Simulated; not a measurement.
Reaction (hydrogenolysis of a C–N bond): `N[CH]([SiH3])[SnH3]` + H₂ → `[SiH3][CH2][SnH3]` + NH₃

Gas-phase electronic energies from the program, PBE0-D4/def2-TZVP geometries. CCSD(T)/CBS is the MP2 limit (def2-TZVPP, def2-QZVPP) plus CCSD(T) − MP2 in def2-TZVPP, frozen cores. This one scheme is used for every species. DFT in def2-TZVPP. def2 core potentials past Kr. For Sn outer-core shells are correlated without core-valence functions, which leaves a few kJ/mol of doubt a bond. Each species was taken in one conformer, which may not be the lowest.

Problem. Is it downhill or uphill in electronic energy at CCSD(T)/CBS, and by how much? (An estimate is asked.)

Solution. The program gave: Downhill: ΔE = -127.8 kJ/mol.

Problem. What do these levels give: revPBE-D4, BHLYP-D4, HF/def2-SVP, MP2/def2-TZVPP, SCS-MP2/def2-TZVPP, SCS-MP2/def2-QZVPP? (An estimate is asked.)

Solution. The program gave: revPBE-D4 -109.7, BHLYP-D4 -131.2, HF/def2-SVP -142.8, MP2/def2-TZVPP -127.3, SCS-MP2/def2-TZVPP -129.0, SCS-MP2/def2-QZVPP -129.1 kJ/mol.

Largest T1 diagnostic among the species: 0.012.

Leaving LDA and LC-ωPBE aside and taking each functional with its dispersion term where it has one, the values, not all of them listed here, spread over 23.3 kJ/mol, from B97M-V to revPBE-D4. LDA lies +9.6 kJ/mol from PBE without D4. From r2SCAN to r2SCAN0 (25 % exact exchange), in def2-TZVPP and without D4, ΔE moves by −5.9 kJ/mol. The D4 term adds +10.5 kJ/mol with B3LYP and +5.7 kJ/mol with PBE0; it sums over pairs of atoms, weighted by their polarisabilities, and B3LYP, whose exchange is more repulsive, gets the larger term.

B3LYP here is the variant with VWN-RPA as its local correlation; programs differ in this.

Wall times of runs on species here (2 to 13 atoms): revPBE-D4/def2-TZVPP single point (4 runs), 0.1 to 2.2 s each on 2 to 4 threads; CCSD(T)/def2-SVP single point (4 runs), 0.1 to 11 s each on 2 to 4 threads; CCSD(T)/def2-QZVPP single point (2 runs), 0.15 to 10 s each on 2 threads; PBE0-D4/def2-TZVP vibrational analysis (4 runs), 0.15 s to 3.7 min each on 2 to 4 threads. They ran on various AMD EPYC and Arm Neoverse processors (where recorded). Some hosts were shared, and the program was a development build.
